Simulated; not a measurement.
Values are calculated unless marked as measured or tabulated.
Species: Ne. Configuration: [Ne].

Level of theory: Dirac Kohn-Sham, PBE, spin-unpolarised, spherical densities, finite nucleus; Fermi nuclear charge, rms radius 3.0055 fm (a radial shooting solver on a logarithmic mesh with Libxc functionals).

Energy parts (eV):
total: -3510.635
kinetic: 3510.394
electron-nucleus: -8477.244
Hartree: 1793.409
exchange-correlation: -337.194

Orbitals (lengths in bohr, moments of r in powers of bohr; r(max) is where P^2 peaks; r(90%) holds 90 % of the orbital's charge):
orbital	occ.	eigenvalue (eV)	r(90%)	r(max)
1s1/2	2	-830.7719	0.283	0.1026
2s1/2	2	-36.4036	1.45	0.6811
2p1/2	2	-13.4016	1.74	0.6210
2p3/2	4	-13.2983	1.74	0.6226

The highest occupied level is 2p3/2 at -13.298 eV. For comparison, the ionisation energy in NIST's Atomic Spectra Database is 21.565 eV (measured). In exact Kohn-Sham theory the highest level is minus the ionisation energy, but local and semilocal functionals leave it too shallow, through self-interaction and a potential that decays too fast; potentials with the right tail come closer. The electron density at the nucleus is 647.8 e/bohr^3.

Cost: the calculation behind this needed 0.06 s of wall time on one thread (processor not recorded).
